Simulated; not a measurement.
Ac8+, configuration [Hg] 6p1. Method: Dirac Kohn-Sham, PBE, spin-unpolarised, spherical densities, point nucleus; open shells are shared between the two j in proportion to 2j + 1; computed with a radial shooting solver on a logarithmic mesh with Libxc functionals.

Normalised radial functions P(r) = r R(r) (large component), r in bohr:

```
   r/bohr * 6p1/2 (the largest magnitude, 0.927, reaches the edge; | marks zero)
 0.002097                             |*
 0.002797                             |*
 0.003731                             |*
 0.005016                             |*
  0.00669                             | *
 0.008995                             |  *
    0.012                             |   *
    0.016                             |    *
  0.02151                             |    *
  0.02869                             |    *
  0.03858                             |   *
  0.05145                             |*
  0.06862                          *  |
  0.09226                      *      |
   0.1231                       *     |
   0.1641                             *
   0.2207                             |        *
   0.2943                             |        *
   0.3957                           * |
   0.5278               *             |
   0.7039                *            |
   0.9464                             |     *
    1.262                             |                       *
    1.684                             |                          *
    2.263                             |               *
    3.019                             |    *
    4.059                             |*
    5.413                             *
```

6p1/2: eigenvalue -108.63 eV, 4 radial nodes at r = 0.0553, 0.163, 0.382, 0.873 bohr, <r> = 1.61 bohr, 90 % of the charge inside 2.25 bohr.

Run time: the run behind this took 0.23 s (wall time) on one thread (processor not recorded).
